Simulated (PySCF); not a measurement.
Two-photon absorption: `C[N+](C)(C)/C=C/F`, [C₅H₁₁FN]+, charge +1

Geometry (Å), atoms numbered from 1 in this order:
```xyz
18

C    -0.200   -0.885   -1.130
N    -0.259    0.068   -0.006
C    -0.637    1.404   -0.520
C    -1.275   -0.391    0.967
C     1.009    0.196    0.692
C     2.159   -0.370    0.358
F     3.224   -0.146    1.099
H     0.081   -1.874   -0.773
H     0.519   -0.551   -1.875
H    -1.179   -0.953   -1.602
H     0.107    1.752   -1.235
H    -0.696    2.121    0.297
H    -1.607    1.354   -1.013
H    -2.243   -0.491    0.477
H    -0.986   -1.357    1.379
H    -1.370    0.323    1.783
H     0.972    0.833    1.565
H     2.374   -1.027   -0.474
```

Total charge +1.

Method used: TDDFT B3LYP/def2-SVPD excited states, vertical, gas phase (PySCF). Geometry: GFN2-xTB.

Give the one- and two-photon strengths of the lowest singlets.

δ for parallel linear polarisation; σ at the peak of a Lorentzian of half width 0.1 eV, single beam; Ω is circular over linear.
```csv
state,E (eV),f,photon λ (nm),δ (au),σ (GM),Ω,main
S1,7.42,0.010,334,4.12,0.08,1.49,"HOMO→LUMO+1 0.87, HOMO→LUMO+2 0.09"
S2,7.54,0.361,329,6.65,0.14,0.61,HOMO→LUMO 0.94
S3,7.98,0.014,311,3.32,0.08,1.50,"HOMO→LUMO+2 0.84, HOMO→LUMO+1 0.10"
S4,8.44,0.000,294,0.42,0.01,1.48,HOMO−1→LUMO 0.98
S5,8.65,0.000,287,8.49,0.23,1.50,HOMO→LUMO+3 0.91
```

Among these, the strongest one-photon state is S2, the strongest two-photon state S5.

The PySCF run behind this (18 atoms in its input) needed 51 s of wall time on one thread of Arm Neoverse V1. The host was shared with other jobs.
